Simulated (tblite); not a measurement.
C8H9N.
Numbering: `[CH2:1]=[c:2]1[cH:3][cH:4][c:5](=[CH2:6])[c:7]([NH2:8])[cH:9]1` (hydrogens: H10, H11 on C1; H12 on C3; H13 on C4; H14, H15 on C6; H16, H17 on N8; H18 on C9)

A start from a force field or distance geometry was refined with tblite, GFN2-xTB geometry optimisation, gas phase. Values at the start:

```
coordinate    start
     C1=C2  1.356 Å
    C1–H10  1.076 Å
    C1–H11  1.083 Å
     C2–C3  1.451 Å
     C2–C9  1.457 Å
     C3–C4  1.355 Å
    C3–H12  1.074 Å
     C4–C5  1.474 Å
    C4–H13  1.084 Å
     C5=C6  1.349 Å
     C5–C7  1.487 Å
    C6–H14  1.085 Å
     C7–N8  1.363 Å
     C7–C9  1.357 Å
    N8–H16  1.012 Å
    C9–H18  1.087 Å
  C1–C2–C9   119.9°
  C2–C3–C4   119.4°
  C3–C2–C9   120.6°
  C3–C4–C5   120.6°
  C4–C5–C6   117.1°
  C4–C5–C7   119.8°
  C5–C7–N8   121.0°
  C5–C7–C9   118.1°
```

How do these coordinates change at the GFN2-xTB level?

```json
{"coordinate": "C4–C5", "GFN2-xTB (Å or °)": "1.448", "change": "-0.026"}
{"coordinate": "C5–C7", "GFN2-xTB (Å or °)": "1.462", "change": "-0.025"}
{"coordinate": "C7–N8", "GFN2-xTB (Å or °)": "1.383", "change": "+0.020"}
{"coordinate": "C2–C9", "GFN2-xTB (Å or °)": "1.438", "change": "-0.019"}
{"coordinate": "C3–C4", "GFN2-xTB (Å or °)": "1.339", "change": "-0.016"}
{"coordinate": "C6–H14", "GFN2-xTB (Å or °)": "1.077", "change": "-0.008"}
{"coordinate": "C1=C2", "GFN2-xTB (Å or °)": "1.348", "change": "-0.008"}
{"coordinate": "C1–H11", "GFN2-xTB (Å or °)": "1.076", "change": "-0.007"}
{"coordinate": "C3–H12", "GFN2-xTB (Å or °)": "1.081", "change": "+0.007"}
{"coordinate": "C9–H18", "GFN2-xTB (Å or °)": "1.082", "change": "-0.005"}
{"coordinate": "C2–C3", "GFN2-xTB (Å or °)": "1.447", "change": "-0.004"}
{"coordinate": "N8–H16", "GFN2-xTB (Å or °)": "1.008", "change": "-0.004"}
{"coordinate": "C4–H13", "GFN2-xTB (Å or °)": "1.081", "change": "-0.003"}
{"coordinate": "C7–C9", "GFN2-xTB (Å or °)": "1.354", "change": "-0.003"}
{"coordinate": "C5=C6", "GFN2-xTB (Å or °)": "1.346", "change": "-0.003"}
{"coordinate": "C1–H10", "GFN2-xTB (Å or °)": "1.076", "change": "0.000"}
{"coordinate": "C3–C2–C9", "GFN2-xTB (Å or °)": "116.3", "change": "-4.3"}
{"coordinate": "C4–C5–C7", "GFN2-xTB (Å or °)": "116.1", "change": "-3.7"}
{"coordinate": "C4–C5–C6", "GFN2-xTB (Å or °)": "120.1", "change": "+3.0"}
{"coordinate": "C1–C2–C9", "GFN2-xTB (Å or °)": "122.5", "change": "+2.6"}
{"coordinate": "C5–C7–N8", "GFN2-xTB (Å or °)": "118.5", "change": "-2.5"}
{"coordinate": "C5–C7–C9", "GFN2-xTB (Å or °)": "120.4", "change": "+2.3"}
{"coordinate": "C3–C4–C5", "GFN2-xTB (Å or °)": "122.7", "change": "+2.1"}
{"coordinate": "C2–C3–C4", "GFN2-xTB (Å or °)": "121.5", "change": "+2.1"}
```

The energy falls by 3.5 kcal/mol over 86 L-BFGS steps, the largest force on an atom goes from 1.39 to 0.010 eV/Å, and the atoms move by 0.109 Å rms after alignment. Among the bonds, C4–C5 and C5–C7 change most and about equally (-0.026 to -0.025 Å). Bonds longer at the end by more than 0.005 Å: 2 of 18; shorter: 8. Among the dihedrals that turn most is C5–C7–N8–H17, from 1° to -31°. Rotational constants go from 2880, 1476, 975.7 to 3018, 1453, 981.9 MHz.

The run took 0.45 s of wall time on one thread, Arm Neoverse V2 (aarch64), shared host with 96 logical CPUs at a one-minute load of 31.

Its GFN2-xTB frequencies are all real (lowest 71 cm⁻¹).

All values are computed, not measured.
